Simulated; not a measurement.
Task: The mean radii <r> (bohr) of the occupied orbitals of an atom or ion are listed with their occupations. Calculated with a radial shooting solver on a logarithmic mesh with Libxc functionals: scalar-relativistic Kohn-Sham, r2SCAN, spin-polarised, spherical densities, finite nucleus; meta-GGA in the generalised Kohn-Sham scheme; Fermi nuclear charge, rms radius of each element as measured or else 0.836 A^(1/3) + 0.57 fm.

orbital  occ.      <r>
1s          2  0.01260
2s          2  0.05244
2p          6  0.04948
3s          2   0.1294
3p          6   0.1322

Name the element and its charge. Open shells, if any, are filled with parallel spins first.

Result: Z = 97, berkelium, charge +79: Bk79+ in [Ar]. The 1s radius gives Z: for a bare nucleus <r> = (2 gamma + 1)/(2Z) with gamma = sqrt(1 - (Z/c)^2), 0.01244 bohr for Z = 97, and screening makes it slightly larger (0.01260 here). The occupations add up to 18, and the charge is Z minus that.

Time and hardware: the run behind this took 0.13 s (wall time) on one thread (processor not recorded).
